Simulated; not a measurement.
At3+, configuration [Hg] 6p2. All-electron calculation, Dirac Kohn-Sham, PBE, spin-unpolarised, spherical densities, finite nucleus; open shells fill j = l - 1/2 first; Fermi nuclear charge, rms radius 5.5391 fm. Program: a radial shooting solver on a logarithmic mesh with Libxc functionals.

Spin-orbit splittings of the eigenvalues, e(l+1/2) - e(l-1/2), with zeta = 2 splitting/(2l+1) and mean radii in bohr:

shell  occ.  splitting (eV)  zeta (eV)  <r> j=l-1/2  <r> j=l+1/2
2p        6            2600       1733      0.05196      0.06126
3p        6               ?          ?       0.1559       0.1728
3d       10           123.3      49.30       0.1498       0.1548
4p        6           146.4      97.57       0.3632       0.3983
4d       10           27.30      10.92       0.4000       0.4110
4f       14           6.496      1.856       0.4149       0.4207
5p        6           29.83      19.88       0.8346       0.9199
5d       10           3.950      1.580        1.096        1.131
6p        2           4.144      2.763        2.116        2.334

Estimate the 3p splitting.

Answer. 586.0 eV (zeta = 390.7 eV).

Cost: the calculation behind this took 0.19 s (wall time) on one thread (processor not recorded).
